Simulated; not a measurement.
The gallium ion Ga2.5+, configuration [Ar] 4s(up 0.5, down 0.5) 3d(up 4.75, down 4.75) (fractional occupations, a model configuration).

Method: non-relativistic Kohn-Sham, SCAN, spin-polarised, spherical densities, point nucleus; meta-GGA in the generalised Kohn-Sham scheme; computed with a radial shooting solver on a logarithmic mesh with Libxc functionals.

Energy parts (hartree):
part                       energy
total                 -1923.18440
kinetic                1921.95672
electron-nucleus      -4571.47372
Hartree                 800.63571
exchange-correlation    -74.30310

Orbitals (lengths in bohr, moments of r in powers of bohr):
orbital  occ.  eigenvalue (hartree)     <r^2>
1s          2             -373.1162  0.003275
2s          2             -46.90385   0.05767
2p          6             -41.61030   0.04522
3s          2              -6.59924    0.5005
3p          6              -4.85350    0.5423
3d        9.5              -1.87541    0.7529
4s          1              -1.17582     4.573

The highest occupied level is 4s at -31.996 eV. Virial ratio -V/T = 2.00064. Summed over all electrons, <r^2> = 16.37 bohr^2, which gives a Langevin (diamagnetic) susceptibility term of -13 x 10^-6 cm^3/mol. The density falls to 0.001 e/bohr^3 at r = 3.21 bohr.

The calculation behind this took 0.29 s on one thread (processor not recorded).
